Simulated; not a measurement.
Species: Lr+. Configuration: [Rn] 5f14 6d0.75 7s1.25 (fractional occupations, a model configuration).

Method: Dirac Kohn-Sham, PBE, spin-unpolarised, spherical densities, finite nucleus; open shells are shared between the two j in proportion to 2j + 1; Fermi nuclear charge, rms radius 5.95 fm (estimated from 0.836 A^(1/3) + 0.57 fm); computed with a radial shooting solver on a logarithmic mesh with Libxc functionals.

Energy parts (hartree):
total: -37726.2238
kinetic: 49649.9740
electron-nucleus: -100586.5532
Hartree: 13804.5934
exchange-correlation: -594.2381

Orbitals (lengths in bohr, moments of r in powers of bohr; <r^-3> diverges for s and p1/2; r(90%) holds 90 % of the orbital's charge):
[
 {"orbital": "1s1/2", "occ.": "2", "eigenvalue (hartree)": "-5632.135", "<r>": "0.01143", "r(90%)": "0.0215", "<r^-3>": "-", "<r^2>": "0.0001871"},
 {"orbital": "2s1/2", "occ.": "2", "eigenvalue (hartree)": "-1100.464", "<r>": "0.04704", "r(90%)": "0.0753", "<r^-3>": "-", "<r^2>": "0.002700"},
 {"orbital": "2p1/2", "occ.": "2", "eigenvalue (hartree)": "-1067.481", "<r>": "0.03733", "r(90%)": "0.0643", "<r^-3>": "-", "<r^2>": "0.001800"},
 {"orbital": "2p3/2", "occ.": "4", "eigenvalue (hartree)": "-816.4807", "<r>": "0.04918", "r(90%)": "0.0801", "<r^-3>": "53710", "<r^2>": "0.002952"},
 {"orbital": "3s1/2", "occ.": "2", "eigenvalue (hartree)": "-287.5515", "<r>": "0.1234", "r(90%)": "0.183", "<r^-3>": "-", "<r^2>": "0.01760"},
 {"orbital": "3p1/2", "occ.": "2", "eigenvalue (hartree)": "-271.9533", "<r>": "0.1149", "r(90%)": "0.175", "<r^-3>": "-", "<r^2>": "0.01557"},
 {"orbital": "3p3/2", "occ.": "4", "eigenvalue (hartree)": "-212.4416", "<r>": "0.1361", "r(90%)": "0.204", "<r^-3>": "14020", "<r^2>": "0.02157"},
 {"orbital": "3d3/2", "occ.": "4", "eigenvalue (hartree)": "-187.9487", "<r>": "0.1165", "r(90%)": "0.181", "<r^-3>": "2523", "<r^2>": "0.01594"},
 {"orbital": "3d5/2", "occ.": "6", "eigenvalue (hartree)": "-176.7945", "<r>": "0.1225", "r(90%)": "0.189", "<r^-3>": "1801", "<r^2>": "0.01750"},
 {"orbital": "4s1/2", "occ.": "2", "eigenvalue (hartree)": "-78.02566", "<r>": "0.2656", "r(90%)": "0.381", "<r^-3>": "-", "<r^2>": "0.07984"},
 {"orbital": "4p1/2", "occ.": "2", "eigenvalue (hartree)": "-70.65083", "<r>": "0.2620", "r(90%)": "0.380", "<r^-3>": "-", "<r^2>": "0.07835"},
 {"orbital": "4p3/2", "occ.": "4", "eigenvalue (hartree)": "-54.28301", "<r>": "0.3018", "r(90%)": "0.435", "<r^-3>": "3936", "<r^2>": "0.1035"},
 {"orbital": "4d3/2", "occ.": "4", "eigenvalue (hartree)": "-42.68690", "<r>": "0.2947", "r(90%)": "0.435", "<r^-3>": "681.2", "<r^2>": "0.1000"},
 {"orbital": "4d5/2", "occ.": "6", "eigenvalue (hartree)": "-39.83485", "<r>": "0.3059", "r(90%)": "0.451", "<r^-3>": "470.8", "<r^2>": "0.1075"},
 {"orbital": "4f5/2", "occ.": "6", "eigenvalue (hartree)": "-24.55604", "<r>": "0.2873", "r(90%)": "0.440", "<r^-3>": "123.9", "<r^2>": "0.09570"},
 {"orbital": "4f7/2", "occ.": "8", "eigenvalue (hartree)": "-23.74995", "<r>": "0.2926", "r(90%)": "0.447", "<r^-3>": "114.0", "<r^2>": "0.09911"},
 {"orbital": "5s1/2", "occ.": "2", "eigenvalue (hartree)": "-18.42857", "<r>": "0.5361", "r(90%)": "0.755", "<r^-3>": "-", "<r^2>": "0.3216"},
 {"orbital": "5p1/2", "occ.": "2", "eigenvalue (hartree)": "-15.31374", "<r>": "0.5500", "r(90%)": "0.781", "<r^-3>": "-", "<r^2>": "0.3401"},
 {"orbital": "5p3/2", "occ.": "4", "eigenvalue (hartree)": "-10.96776", "<r>": "0.6330", "r(90%)": "0.899", "<r^-3>": "1037", "<r^2>": "0.4500"},
 {"orbital": "5d3/2", "occ.": "4", "eigenvalue (hartree)": "-6.41741", "<r>": "0.6868", "r(90%)": "0.996", "<r^-3>": "155.6", "<r^2>": "0.5358"},
 {"orbital": "5d5/2", "occ.": "6", "eigenvalue (hartree)": "-5.78128", "<r>": "0.7146", "r(90%)": "1.04", "<r^-3>": "105.1", "<r^2>": "0.5802"},
 {"orbital": "5f5/2", "occ.": "6", "eigenvalue (hartree)": "-0.73621", "<r>": "0.9765", "r(90%)": "1.55", "<r^-3>": "15.79", "<r^2>": "1.161"},
 {"orbital": "5f7/2", "occ.": "8", "eigenvalue (hartree)": "-0.63876", "<r>": "1.012", "r(90%)": "1.62", "<r^-3>": "13.99", "<r^2>": "1.256"},
 {"orbital": "6s1/2", "occ.": "2", "eigenvalue (hartree)": "-2.83547", "<r>": "1.177", "r(90%)": "1.67", "<r^-3>": "-", "<r^2>": "1.549"},
 {"orbital": "6p1/2", "occ.": "2", "eigenvalue (hartree)": "-1.88543", "<r>": "1.303", "r(90%)": "1.88", "<r^-3>": "-", "<r^2>": "1.913"},
 {"orbital": "6p3/2", "occ.": "4", "eigenvalue (hartree)": "-1.21008", "<r>": "1.588", "r(90%)": "2.31", "<r^-3>": "146.1", "<r^2>": "2.852"},
 {"orbital": "6d3/2", "occ.": "0.3", "eigenvalue (hartree)": "-0.29622", "<r>": "2.607", "r(90%)": "4.12", "<r^-3>": "8.065", "<r^2>": "8.094"},
 {"orbital": "6d5/2", "occ.": "0.45", "eigenvalue (hartree)": "-0.26546", "<r>": "2.817", "r(90%)": "4.46", "<r^-3>": "4.841", "<r^2>": "9.453"},
 {"orbital": "7s1/2", "occ.": "1.25", "eigenvalue (hartree)": "-0.40620", "<r>": "3.225", "r(90%)": "4.69", "<r^-3>": "-", "<r^2>": "11.69"}
]

The highest occupied level is 6d5/2 at -7.224 eV. The electron density at the nucleus is 1.574e+07 e/bohr^3. Summed over all electrons, <r^2> = 68.88 bohr^2, which gives a Langevin (diamagnetic) susceptibility term of -54.6 x 10^-6 cm^3/mol.

Cost: the run behind this took 0.21 s (wall time) on one thread (processor not recorded).
